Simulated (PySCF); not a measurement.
Isomers of C7H8F2Si, mass 158.036 u with the commonest isotopes. Level of theory: PBE0/pcSseg-1 in PySCF (dipole) on a GFN2-xTB geometry, gas phase. One conformer each, none proved a minimum here; rigid rotors.

Question: Order these by rotational constant A, smallest first.
A. `[CH:1]#[C:2][C@@:3]1([F:4])[SiH2:5][CH2:6][CH:7]=[C:8]1[CH2:9][F:10]` with C7–C8–C9–F10 5°, C2–C3–Si5–C6 111°, C3–Si5–C6–C7 9°, Si5–C6–C7–C8 -6°, C2–C3–C8–C7 -114°
B. `[CH:1]#[C:2][CH2:3][C:4](=[CH2:5])/[CH:6]=[C:7](/[F:8])[SiH2:9][F:10]` with C2–C3–C4–C5 116°, C3–C4–C6–C7 -141°, C6–C7–Si9–F10 29°
C. `[CH:1]#[C:2][CH2:3][C:4](=[CH2:5])[SiH2:6][CH:7]=[C:8]([F:9])[F:10]` with C2–C3–C4–C5 113°, C3–C4–Si6–C7 -171°, C4–Si6–C7–C8 -115°
D. `C[C@H]1[SiH2]C=C1C#CC(F)F`

Answer: A (1375 MHz), B (1884 MHz), C (2231 MHz), D (2854 MHz).

Question: Order these by dipole moment, smallest first.
A. `[CH:1]#[C:2][C@@:3]1([F:4])[SiH2:5][CH2:6][CH:7]=[C:8]1[CH2:9][F:10]` with C7–C8–C9–F10 5°, C2–C3–Si5–C6 111°, C3–Si5–C6–C7 9°, Si5–C6–C7–C8 -6°, C2–C3–C8–C7 -114°
B. `[CH:1]#[C:2][CH2:3][C:4](=[CH2:5])[SiH2:6][CH:7]=[C:8]([F:9])[F:10]` with C2–C3–C4–C5 113°, C3–C4–Si6–C7 -171°, C4–Si6–C7–C8 -115°
C. `C[C@H]1[SiH2]C=C1C#CC(F)F`
D. `[CH:1]#[C:2][CH2:3][C:4](=[CH2:5])/[CH:6]=[C:7](/[F:8])[SiH2:9][F:10]` with C2–C3–C4–C5 116°, C3–C4–C6–C7 -141°, C6–C7–Si9–F10 29°

Answer: D (0.81 D), B (1.58 D), A (2.31 D), C (2.65 D).

Question: Order these by radius of gyration √(Σ m r²/M), smallest first.
A. `[CH:1]#[C:2][CH2:3][C:4](=[CH2:5])[SiH2:6][CH:7]=[C:8]([F:9])[F:10]` with C2–C3–C4–C5 113°, C3–C4–Si6–C7 -171°, C4–Si6–C7–C8 -115°
B. `[CH:1]#[C:2][C@@:3]1([F:4])[SiH2:5][CH2:6][CH:7]=[C:8]1[CH2:9][F:10]` with C7–C8–C9–F10 5°, C2–C3–Si5–C6 111°, C3–Si5–C6–C7 9°, Si5–C6–C7–C8 -6°, C2–C3–C8–C7 -114°
C. `C[C@H]1[SiH2]C=C1C#CC(F)F`
D. `[CH:1]#[C:2][CH2:3][C:4](=[CH2:5])/[CH:6]=[C:7](/[F:8])[SiH2:9][F:10]` with C2–C3–C4–C5 116°, C3–C4–C6–C7 -141°, C6–C7–Si9–F10 29°

Answer: B (2.212 Å), D (2.535 Å), A (2.703 Å), C (2.876 Å).

```tsv
SMILES	point group	Ia (u·Å²)	Ib (u·Å²)	Ic (u·Å²)	κ	μa (D)	μb (D)	μc (D)
C#CCC(=C)[SiH2]C=C(F)F	C1	226.55	992.12	1090.94	-0.95	0.95	1.22	0.29
C[C@H]1[SiH2]C=C1C#CC(F)F	C1	177.08	1181.65	1256.28	-0.98	2.39	0.99	0.59
C#C[C@@]1(F)[SiH2]CC=C1CF	C1	367.59	503.49	675.70	-0.18	1.67	0.79	1.39
C#CCC(=C)/C=C(/F)[SiH2]F	C1	268.22	786.33	976.98	-0.82	0.07	0.52	0.61
```

Cost: 4 timed runs behind this (PBE0/pcSseg-1 NMR shielding; inputs of 18 atoms) took 77 to 99 s of wall time each, on one thread of Arm Neoverse N1 or Intel Xeon at 2.7 GHz. The hosts were shared, so the times are rough.
